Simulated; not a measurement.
Values are calculated unless marked as measured or tabulated.
Species: Yb3+. Configuration: [Kr] 4d10 4f13 5s2 5p5 6s1 (not the ground configuration).

Level of theory: scalar-relativistic Kohn-Sham, exchange-only LDA, spin-unpolarised, spherical densities, point nucleus (a radial shooting solver on a logarithmic mesh with Libxc functionals).

Energy parts (hartree):
total: -14041.2242
kinetic: 15306.1552
electron-nucleus: -34490.5707
Hartree: 5418.8370
exchange: -275.6457

Orbitals (lengths in bohr, moments of r in powers of bohr; <r^-3> diverges for s and p1/2; r(90%) holds 90 % of the orbital's charge):
orbital  occ.  eigenvalue (hartree)  r(90%)  <r^-3>
1s          2             -2250.132  0.0357       -
2s          2             -382.4340   0.129       -
2p          6             -337.3407   0.121   15960
3s          2             -87.28357   0.318       -
3p          6             -73.69308   0.324    3480
3d         10             -57.11750   0.305   457.6
4s          2             -18.28998   0.701       -
4p          6             -13.82423   0.754   793.8
4d         10              -7.94586   0.841   87.95
5s          2              -3.31159    1.69       -
5p          5              -2.23926    2.00   109.1
4f         13              -1.49533    1.24   13.12
6s          1              -0.94846    4.01       -

The highest occupied level is 6s at -25.809 eV. The density falls to 0.001 e/bohr^3 at r = 3.89 bohr. Summed over all electrons, <r^2> = 38.39 bohr^2, which gives a Langevin (diamagnetic) susceptibility term of -30.4 x 10^-6 cm^3/mol.

Run time: the calculation behind this took 0.17 s of wall time on one thread (processor not recorded).
